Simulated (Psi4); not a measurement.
C5H5Tl, charge +3, doublet (typed; the unrestricted solution is spin-contaminated), at the geometry of the source list (a state made from the parent by changing its charge; the spin is typed, not shown lowest) (core potentials on Tl).

Input for Psi4:
```
memory 2 GB

molecule {
3 2
  Tl    1.53740000    0.15470000   -1.58260000
  C     0.38200000   -1.04520000    0.47540000
  C    -0.63260000   -0.90450000   -0.49570000
  C    -0.91450000    0.47210000   -0.63620000
  C    -0.07470000    1.18170000    0.24900000
  C     0.72630000    0.24360000    0.93660000
  H     0.71050000   -1.97410000    0.90830000
  H    -1.20550000   -1.70820000   -0.92630000
  H    -1.73780000    0.88990000   -1.18940000
  H    -0.15210000    2.22960000    0.48190000
  H     1.36110000    0.46030000    1.77900000
}

set basis def2-svp
set reference uks

energy('blyp')
print_variables()
```

Estimate the <S^2> that BLYP/def2-SVP (Psi4 1.11) returns for this input.

1.411

Predict the nuclear repulsion energy from BLYP/def2-SVP.

291.7570 Eh

Give the number of basis functions at the level BLYP/def2-SVP.

121

These values belong to the state on which the SCF converged, which isn't shown to be the lowest.
